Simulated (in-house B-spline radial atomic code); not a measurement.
A run on Ir⁻ that did not converge. Method: scalar-relativistic (X2C) wB97X, spin-polarised, spherical fractional occupations, Fermi nucleus of rms radius 5.4032 fm; computed with an all-electron radial atomic-structure program (B-spline basis).

Command:
```bash
python run_scf.py task.json out
```
Settings (nuclear radius in fm, mass in u):
```
Z                77
configuration    [Xe] 4f14 5d8 6s2
hamiltonian      x2c
method           wb97x
spin_polarised   True
nucleus          fermi
rms_radius       5.4032
atomic_mass      192.96292
speed_of_light   137.035999084
```

First and last ten iterations of the last attempt (damped for 15 steps, keeping 80 % of the old Fock matrix, then DIIS):
```
 iter        energy (Eh)    residual
    1      -17828.142122    6.24e-01
    2      -17807.696262    3.61e-01
    3      -17830.218864    9.81e-02
    4      -17830.390782    5.39e-02
    5      -17830.446592    3.46e-02
    6      -17830.469612    2.32e-02
    7      -17830.481331    1.60e-02
    8      -17830.488177    1.22e-02
    9      -17830.492487    9.91e-03
   10      -17830.495317    8.02e-03
  111      -17830.503513    5.31e-04
  112      -17830.503511    5.33e-04
  113      -17830.503537    5.11e-04
  114      -17830.503650    4.77e-04
  115      -17830.503616    6.76e-04
  116      -17830.503569    5.08e-04
  117      -17830.503559    4.81e-04
  118      -17830.503535    6.28e-04
  119      -17830.503645    9.21e-04
  120      -17830.503445    7.79e-04
 not converged after 120 iterations
```

The smallest residual met was 1.6e-04; the threshold is about 8e-07. No energy from this run should be used.Radii and densities under X2C are those of the two-component orbitals, without the picture-change correction, which makes inner s shells of heavy atoms about 5 % too small.

Timing: the calculation behind this lasted 32 s of wall time on one thread (processor not recorded).
